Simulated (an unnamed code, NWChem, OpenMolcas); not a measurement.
# Ligand exchange: Al(CH3)2(OH) + CH2O2 → Al(CH3)(OH)2 + C2H4O

Gas-phase species: Al(CH3)2(OH), singlet; CH2O2 (formic acid) `O=CO`, singlet; Al(CH3)(OH)2, singlet; C2H4O `CC=O`, singlet. The partners trade CH3 for OH: Al–CH3 and C–OH bonds give way to Al–OH and C–CH3.

Shapes, held fixed at every level: PBE0-D4/def2-TZVP. Flexible molecules stand in one conformer, not always the lowest. Programs: unnamed code, NWChem 7.3.0, OpenMolcas 26.06. A level may come from different programs for different species; with the same settings they agree closely. Electronic energies: no zero-point or thermal term.

```csv
level,kind,ΔE (kJ/mol)
HF/STO-3G,Hartree–Fock,-18.6
HF/3-21G,Hartree–Fock,-91.2
HF/def2-SVP,Hartree–Fock,-86.3
B3LYP/6-31G* (spherical functions),global hybrid,-75.7
PBE0/def2-SVP,global hybrid,-64.2
```

PBE0/def2-SVP gives ΔE = -64.2 kJ/mol; the levels span -91.2 to -18.6. The median of the levels is -75.7. No measured value is set beside it here. PBE0/def2-SVP lies outside the range of the other correlated levels here, so it shouldn't be taken on trust. Rows in sets without polarisation functions are far from converged.

The unnamed code was a development build.
